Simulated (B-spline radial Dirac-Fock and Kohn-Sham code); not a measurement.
**Form factor and incoherent scattering function of Db⁹²⁺**

System: Db⁹²⁺, configuration 1s2 2s2 2p6 3s2 3p1 (predicted ground configuration).

Method: Dirac-Fock densities. Computed with a radial atomic solver. f₀ is the Fourier transform of the spherical electron density, S the Waller-Hartree incoherent function, and s = sin θ/λ.

| s (Å⁻¹) | f₀ | S |
| --- | --- | --- |
| 0 | 13.000 | 0.000 |
| 0.04 | 12.999 | 0.001 |
| 0.05 | 12.999 | 0.002 |
| 0.06 | 12.998 | 0.002 |
| 0.08 | 12.997 | 0.004 |
| 0.1 | 12.995 | 0.007 |
| 0.13 | 12.992 | 0.012 |
| 0.17 | 12.986 | 0.020 |
| 0.22 | 12.977 | 0.033 |
| 0.28 | 12.963 | 0.054 |
| 0.36 | 12.939 | 0.088 |
| 0.46 | 12.901 | 0.143 |
| 0.58 | 12.843 | 0.226 |
| 0.75 | 12.740 | 0.371 |
| 0.95 | 12.588 | 0.582 |
| 1.22 | 12.335 | 0.922 |
| 1.56 | 11.949 | 1.416 |
| 2 | 11.366 | 2.111 |
| 2.56 | 10.543 | 2.994 |
| 3.27 | 9.478 | 3.998 |
| 4.19 | 8.213 | 5.067 |
| 5.36 | 6.908 | 6.172 |
| 6.86 | 5.645 | 7.372 |

f₀ starts at the number of electrons, 13, and has fallen to half at s ≈ 5.84 Å⁻¹. The sum of ⟨r²⟩ over the electrons is 0.06414 bohr².
